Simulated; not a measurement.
The gradient vanishes at this geometry of [neopentasilane]+ (point group C2).

```xyz
17

Si    -0.6048    -1.0713    -1.7861
Si     0.2854     0.2209     0.0906
Si    -0.0013     2.5579    -0.0186
Si    -1.7483    -0.7498     1.0433
Si     2.3239    -0.7601     0.7521
H     -2.0706    -0.9224    -1.9124
H     -0.1529    -2.4642    -1.5953
H      0.1406    -0.3257    -2.8384
H      0.0152     3.0348     1.3846
H     -1.3001     2.8163    -0.6820
H      1.1476     3.0786    -0.7963
H     -2.8666     0.1267     0.6412
H     -1.9184    -2.1660     0.6530
H     -1.3288    -0.5925     2.4639
H      2.0817    -2.2101     0.9322
H      3.2818    -0.4848    -0.3450
H      2.7154    -0.0883     2.0134
```
Charge +1, spin multiplicity 2.

Task: A frequency calculation with PBE0/def2-TZVP, unrestricted as run follows. What does it show?

Result: Minimum. Harmonic wavenumbers (cm⁻¹): 40, 50, 50, 80, 80, 85, 121, 128, 196, 270, 277, 393 (the lowest ones). No other multiplicity that converged ends lower. At this point <S²> = 0.76.
